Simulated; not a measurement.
Values are calculated unless marked as measured or tabulated.
Species: Ba4+. Configuration: [Kr] 4d10 5s2 5p3 5d1 (not the ground configuration).

Code: a radial shooting solver on a logarithmic mesh with Libxc functionals. Model: scalar-relativistic Kohn-Sham, PBE, spin-polarised, spherical densities, finite nucleus; open shells are filled with parallel spins first (spin-orbit coupling, left out, can overturn this in heavy ions); Fermi nuclear charge, rms radius 4.8378 fm.

Energy parts (eV):
part                      energy
total                 -221253.24
kinetic                233558.07
electron-nucleus      -533187.33
Hartree                 83716.56
exchange-correlation    -5340.54

Orbitals (lengths in bohr, moments of r in powers of bohr; <r^-3> diverges for s and p1/2):
| orbital | occ. | eigenvalue (eV) | <r> | <1/r> | <r^-3> | <r^2> |
|---|---|---|---|---|---|---|
| 1s up | 1 | -37300.15 | 0.02558 | 60.69 | - | 0.0008885 |
| 1s down | 1 | -37299.96 | 0.02558 | 60.69 | - | 0.0008885 |
| 2s up | 1 | -5931.819 | 0.1098 | 13.96 | - | 0.01421 |
| 2s down | 1 | -5931.672 | 0.1098 | 13.96 | - | 0.01421 |
| 2p up | 3 | -5323.910 | 0.09619 | 13.27 | 7026 | 0.01129 |
| 2p down | 3 | -5323.707 | 0.09619 | 13.27 | 7026 | 0.01129 |
| 3s up | 1 | -1285.758 | 0.2919 | 5.044 | - | 0.09738 |
| 3s down | 1 | -1285.570 | 0.2919 | 5.044 | - | 0.09737 |
| 3p up | 3 | -1090.829 | 0.2899 | 4.784 | 1382 | 0.09744 |
| 3p down | 3 | -1090.614 | 0.2899 | 4.785 | 1382 | 0.09742 |
| 3d up | 5 | -807.6408 | 0.2666 | 4.535 | 189.9 | 0.08387 |
| 3d down | 5 | -807.4172 | 0.2665 | 4.535 | 190.0 | 0.08385 |
| 4s up | 1 | -286.1648 | 0.6733 | 2.085 | - | 0.5115 |
| 4s down | 1 | -285.6958 | 0.6732 | 2.085 | - | 0.5111 |
| 4p up | 3 | -223.2146 | 0.7146 | 1.922 | 289.5 | 0.5806 |
| 4p down | 3 | -222.7333 | 0.7140 | 1.922 | 289.5 | 0.5792 |
| 4d up | 5 | -131.7548 | 0.7977 | 1.659 | 32.08 | 0.7384 |
| 4d down | 5 | -131.1105 | 0.7938 | 1.665 | 32.27 | 0.7300 |
| 5s up | 1 | -73.2858 | 1.569 | 0.8402 | - | 2.746 |
| 5s down | 1 | -69.6893 | 1.558 | 0.8512 | - | 2.717 |
| 5p up | 3 | -56.8903 | 1.761 | 0.7401 | 47.60 | 3.468 |
| 5p down | 0 | -53.0606 | 1.763 | 0.7430 | 48.50 | 3.491 |
| 5d up | 1 | -34.9126 | 2.243 | 0.5754 | 4.232 | 5.671 |
| 5d down | 0 | -31.4248 | 2.303 | 0.5584 | 3.915 | 5.994 |

The highest occupied level is 5d up at -34.913 eV. The configuration is held as typed, so some empty levels lie below it. Spin moment in Bohr magnetons: 4. The density falls to 0.001 e/bohr^3 at r = 3.58 bohr. Summed over all electrons, <r^2> = 35.10 bohr^2, which gives a Langevin (diamagnetic) susceptibility term of -27.8 x 10^-6 cm^3/mol. The electron density at the nucleus is 3.344e+05 e/bohr^3 (large components only). The spin density at the nucleus is -5.747 e/bohr^3 (1s -0.991, 2s 0.095, 3s 0.178, 4s 0.779, 5s -5.808).

Timing: the run behind this needed 0.19 s of wall time on one thread (processor not recorded).
